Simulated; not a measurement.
Values are calculated unless marked as measured or tabulated.
Valence configurations of the californium ion Cf3+ (all share [Rn]). Code: a radial shooting solver on a logarithmic mesh with Libxc functionals. Model: scalar-relativistic Kohn-Sham, PBE, spin-polarised, spherical densities, point nucleus; open shells are filled with parallel spins first (spin-orbit coupling, left out, can overturn this in heavy ions). Energies are relative to 5f9; eigenvalues in eV for spin up.

| valence | E (eV) | moment (Bohr magnetons) | e(5f) | e(6d) | e(7p) | e(7s) |
|---|---|---|---|---|---|---|
| 5f9 | 0.000 | 5 | -34.124 | - | - | - |
| 5f8.5 7s0.5 | 3.913 | 6 | -37.496 | - | - | -25.384 |
| 5f8.5 6d0.5 | 3.944 | 6 | -36.531 | -24.747 | - | - |
| 5f8 6d1 | 8.378 | 7 | -38.971 | -25.695 | - | - |
| 5f8 7s1 | 8.740 | 7 | -40.963 | - | - | -26.536 |
| 5f8 7p1 | 16.315 | 7 | -42.451 | - | -19.822 | - |
| 5f7 6d2 | 18.803 | 9 | -43.939 | -27.519 | - | - |
| 5f7 7s2 | 22.739 | 7 | -48.179 | - | - | -28.126 |

NIST lists [Rn] 5f9 as the ground configuration; this level of theory agrees among the configurations tried. The energies are those of spherical high-spin densities, not of single terms.

Timing: 8 timed runs behind this took 0.44 to 0.51 s of wall time each (median 0.45 s), on one thread (processor not recorded).
